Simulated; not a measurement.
C7H18OSn (`C[CH2][Sn]([CH2]C)([CH2]C)[O]C`), relaxed with RKS PBE-D4/def2-SVP from a rough embedded geometry. The force threshold is 0.03 eV/Å; the program also tests the step.

The species carries charge 0 and has multiplicity 1. Sn: def2 effective core potential.

Start:

```xyz
27

C    -2.258   -1.657    1.199
C    -0.729   -1.747    0.884
Sn   -0.058    0.137    0.171
C    -1.048    0.652   -1.725
C    -0.531    1.891   -2.273
C     2.061    0.114   -0.171
C     2.389   -0.867   -1.253
O    -0.522    1.631    1.455
C     0.100    1.289    2.632
H    -2.802   -1.464    0.241
H    -2.446   -0.953    1.943
H    -2.558   -2.683    1.534
H    -0.487   -2.560    0.104
H    -0.169   -2.026    1.788
H    -2.159    0.648   -1.521
H    -0.843   -0.253   -2.451
H    -0.722    2.729   -1.608
H    -1.056    2.079   -3.271
H     0.540    1.820   -2.473
H     2.400    1.081   -0.478
H     2.570   -0.194    0.797
H     3.481   -0.888   -1.367
H     2.096   -1.879   -0.949
H     1.917   -0.607   -2.203
H     1.203    1.334    2.529
H    -0.104    2.059    3.391
H    -0.264    0.313    3.076
```

```
        step  energy (eV)  largest force (eV/Å)  largest move (Å)
           1  -15410.7807                 3.434             0.000
           2  -15411.4616                 1.282             0.194
           3  -15411.5275                 0.268             0.152
           4  -15411.5620                 0.170             0.049
           5  -15411.5647                 0.115             0.126
6 (rejected)  -15411.5456                 0.407             0.118
           7  -15411.5711                 0.029             0.059
           8  -15411.5728                 0.032             0.044
           9  -15411.5738                 0.023             0.045
          10  -15411.5745                 0.023             0.042
          11  -15411.5750                 0.023             0.032
```

End:

```xyz
27

C    -2.290   -1.776    1.243
C    -0.796   -1.883    0.926
Sn   -0.020   -0.043    0.030
C    -1.087    0.651   -1.735
C    -0.550    2.000   -2.222
C     2.151   -0.007   -0.252
C     2.621   -0.951   -1.362
O    -0.507    1.450    1.331
C     0.000    1.427    2.640
H    -2.894   -1.605    0.327
H    -2.501   -0.930    1.929
H    -2.680   -2.699    1.723
H    -0.580   -2.718    0.226
H    -0.195   -2.072    1.840
H    -2.155    0.721   -1.441
H    -1.019   -0.132   -2.520
H    -0.613    2.770   -1.426
H    -1.117    2.381   -3.099
H     0.515    1.934   -2.531
H     2.417    1.048   -0.474
H     2.621   -0.258    0.722
H     3.723   -0.909   -1.504
H     2.367   -2.011   -1.146
H     2.162   -0.701   -2.342
H     1.119    1.478    2.694
H    -0.385    2.312    3.197
H    -0.307    0.522    3.227
```

It took 11 s on 6 threads of an AMD EPYC 7R13 on a shared host and a share of an NVIDIA H100 80 GB, with 0.91 GiB of host memory at the peak.
